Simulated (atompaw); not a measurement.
Building the PAW (atompaw) potential for molybdenum (Mo) (PBEsol, scalar-relativistic).

| Quantity | Value |
| --- | --- |
| Element | molybdenum (Mo) |
| Generator | atompaw 4.2.0.5 |
| Type | PAW |
| Functional | PBEsol |
| Relativity | scalar-relativistic |
| Frozen core | [Ar] 3d10 4s2 |
| Valence charge | 12 |
| Reference configuration | 4p6 4d4 5s2 5p0 |
| Partial waves | 5s (bound): rc 3.00 bohr; 5s channel at 0.55 Ry: rc 3.00 bohr; 4p (bound): rc 1.90 bohr; 5p (bound, empty): rc 3.00 bohr; 4d (bound): rc 2.25 bohr; 4d channel at -0.1 Ry: rc 3.00 bohr |
| Local potential | troulliermartins scheme with l = 3 at 1 Ry, radius 2.50 bohr |
| Core correction | smooth core density matched at 2.20 bohr |
| Augmentation charge | besselshape compensation charge, radius 2.30 bohr; PAW radius 3.00 bohr; waves and projectors: custom polynom2 7 10 vanderbiltortho |

Does this generation succeed?

No. atompaw 4.2.0.5 stopped with "atompaw: The overlap operator has at least one negative eigenvalue!": the overlap operator built from these waves and projectors is not positive definite.

Cost: the atompaw run behind this lasted 5.4 s of wall time on one thread (processor not recorded).
